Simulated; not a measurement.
Species: Mt. Configuration: [Rn] 5f14 6d6.75 7s2 7p0.25 (fractional occupations, a model configuration). All-electron calculation, Dirac Kohn-Sham, PBE, spin-unpolarised, spherical densities, finite nucleus; open shells are shared between the two j in proportion to 2j + 1; Fermi nuclear charge, rms radius 6.02 fm (estimated from 0.836 A^(1/3) + 0.57 fm). Program: a radial shooting solver on a logarithmic mesh with Libxc functionals.

Normalised radial functions P(r) = r R(r) (large component), r in bohr:

| r | 6p3/2 | 7s1/2 | 6d3/2 |
|---|---|---|---|
| 0.001497 | 0.0054 | 0.0530 | 0.0002 |
| 0.001771 | 0.0072 | 0.0561 | 0.0002 |
| 0.002095 | 0.0097 | 0.0589 | 0.0003 |
| 0.002478 | 0.0129 | 0.0610 | 0.0005 |
| 0.002932 | 0.0171 | 0.0622 | 0.0007 |
| 0.003468 | 0.0226 | 0.0622 | 0.0010 |
| 0.004102 | 0.0296 | 0.0606 | 0.0014 |
| 0.004853 | 0.0386 | 0.0570 | 0.0021 |
| 0.00574 | 0.0499 | 0.0509 | 0.0030 |
| 0.006845 | 0.0646 | 0.0415 | 0.0044 |
| 0.008097 | 0.0816 | 0.0292 | 0.0064 |
| 0.009579 | 0.1016 | 0.0136 | 0.0094 |
| 0.01133 | 0.1243 | -0.0050 | 0.0135 |
| 0.0134 | 0.1488 | -0.0259 | 0.0194 |
| 0.01586 | 0.1732 | -0.0474 | 0.0277 |
| 0.01876 | 0.1947 | -0.0674 | 0.0390 |
| 0.02219 | 0.2090 | -0.0824 | 0.0540 |
| 0.02625 | 0.2105 | -0.0887 | 0.0733 |
| 0.03105 | 0.1931 | -0.0824 | 0.0970 |
| 0.03673 | 0.1511 | -0.0606 | 0.1243 |
| 0.04345 | 0.0814 | -0.0232 | 0.1530 |
| 0.05139 | -0.0132 | 0.0257 | 0.1787 |
| 0.0608 | -0.1210 | 0.0762 | 0.1946 |
| 0.07192 | -0.2201 | 0.1137 | 0.1921 |
| 0.08508 | -0.2799 | 0.1217 | 0.1620 |
| 0.1006 | -0.2689 | 0.0887 | 0.0983 |
| 0.119 | -0.1688 | 0.0159 | 0.0030 |
| 0.1408 | 0.0089 | -0.0760 | -0.1095 |
| 0.1666 | 0.2141 | -0.1496 | -0.2109 |
| 0.1971 | 0.3644 | -0.1638 | -0.2643 |
| 0.2331 | 0.3766 | -0.0968 | -0.2371 |
| 0.2758 | 0.2119 | 0.0340 | -0.1183 |
| 0.3262 | -0.0869 | 0.1692 | 0.0674 |
| 0.3859 | -0.3957 | 0.2324 | 0.2595 |
| 0.4565 | -0.5598 | 0.1733 | 0.3813 |
| 0.54 | -0.4733 | 0.0039 | 0.3715 |
| 0.6388 | -0.1423 | -0.1994 | 0.2151 |
| 0.7556 | 0.3154 | -0.3347 | -0.0488 |
| 0.8939 | 0.7365 | -0.3291 | -0.3471 |
| 1.057 | 0.9916 | -0.1724 | -0.6045 |
| 1.251 | 1.0338 | 0.0852 | -0.7688 |
| 1.492 | 0.8897 | 0.3740 | -0.8222 |
| 1.764 | 0.6592 | 0.5888 | -0.7742 |
| 2.087 | 0.4234 | 0.6993 | -0.6619 |
| 2.469 | 0.2354 | 0.6993 | -0.5199 |
| 2.921 | 0.1123 | 0.6116 | -0.3765 |
| 3.455 | 0.0452 | 0.4743 | -0.2509 |
| 4.087 | 0.0150 | 0.3276 | -0.1533 |
| 4.835 | 0.0040 | 0.2011 | -0.0852 |
| 5.719 | 0.0008 | 0.1088 | -0.0426 |
| 6.765 | 0.0001 | 0.0509 | -0.0188 |
| 8.003 | 0.0000 | 0.0202 | -0.0071 |
| 9.467 | 0.0000 | 0.0066 | -0.0023 |
| 11.2 | 0.0000 | 0.0017 | -0.0006 |
| 13.25 | 0.0000 | 0.0003 | -0.0001 |
| 15.67 | 0.0000 | 0.0001 | 0.0000 |
| 18.54 | 0.0000 | 0.0000 | 0.0000 |

6p3/2: eigenvalue -44.666 eV, 4 radial nodes at r = 0.0503, 0.140, 0.312, 0.675 bohr, <r> = 1.33 bohr, 90 % of the charge inside 1.91 bohr. 7s1/2: eigenvalue -8.691 eV, 6 radial nodes at r = 0.0109, 0.0472, 0.123, 0.265, 0.542, 1.19 bohr, <r> = 2.67 bohr, 90 % of the charge inside 3.92 bohr. 6d3/2: eigenvalue -8.100 eV, 3 radial nodes at r = 0.120, 0.308, 0.735 bohr, <r> = 1.87 bohr, 90 % of the charge inside 2.87 bohr.

Timing: the run behind this took 0.21 s of wall time on one thread of AMD EPYC 7R43. The host was shared with other jobs, which can slow a run.
